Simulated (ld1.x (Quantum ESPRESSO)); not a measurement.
## How hard is this protactinium PAW potential?

```
Element                 : Pa
Generator               : ld1.x (Quantum ESPRESSO) 7.5
Type                    : PAW
Functional              : LDA (PZ)
Relativity              : scalar-relativistic
Frozen core             : [Xe] 4f14 5d10
Valence charge          : 13
Reference configuration : 5f2 6s2 6p6 6d1 7s1.5 7p0 (charge +0.5)
Partial waves           : 6s (bound): rcut 2.55, rcutus 2.75 bohr; 7s (bound): rcut 2.55, rcutus 2.75 bohr; 6p (bound): rcut 2.70, rcutus 2.95 bohr; 7p (bound, empty): rcut 2.70, rcutus 2.95 bohr; 6d (bound): rcut 3.70, rcutus 4.45 bohr; 6d channel at 0.8 Ry: rcut 3.70, rcutus 4.45 bohr; 5f (bound): rcut 1.55, rcutus 2.15 bohr; 5f channel at 0.85 Ry: rcut 1.55, rcutus 2.15 bohr
Local potential         : all-electron potential smoothed inside 3.75 bohr (lloc = -1)
Core correction         : Bessel-smoothed model core inside 1.80 bohr
Augmentation charge     : BESSEL, radius 1.50 bohr
```

The pseudo-atom Hamiltonian at the reference potential is diagonalised in spherical Bessel functions j_l(qr) that vanish at 20 bohr, with q² up to the cutoff. All-electron valence levels (Ry): 6s -3.5859, 7s -0.4987, 6p -1.8674, 7p -0.2394, 6d -0.3794, 5f -0.3938.

How do the lowest levels (Ry) of each channel move with the cutoff, and are there ghosts?

```tsv
cutoff (Ry)	s #1	s #2	p #1	p #2	d #1	f #1	f #2	Σ f·Δε (mRy)
8	-3.5854	-0.4788	-1.8654	-0.2201	-0.3794	0.0047	0.0698	840.1
12	-3.5856	-0.4976	-1.8671	-0.2351	-0.3794	-0.1557	0.0191	480.3
18	-3.5858	-0.4985	-1.8674	-0.2392	-0.3794	-0.3441	0.0160	99.9
30	-3.5859	-0.4986	-1.8674	-0.2394	-0.3794	-0.3930	0.0152	1.7
40	-3.5859	-0.4987	-1.8674	-0.2394	-0.3794	-0.3933	0.0152	0.9
50	-3.5859	-0.4987	-1.8674	-0.2394	-0.3794	-0.3937	0.0152	0.2
400	-3.5859	-0.4987	-1.8674	-0.2394	-0.3794	-0.3938	0.0152	0.0
```

Result: no extra level below or beside the all-electron valence levels (s, p, d, f tested); 10 mRy is reached at 25 Ry and 1 mRy at 40 Ry.

Test run stopped at test 4 of 9 (negative rho), 1 before it not solved.

The calculation behind this took 3.3 s of wall time on one thread (processor not recorded).
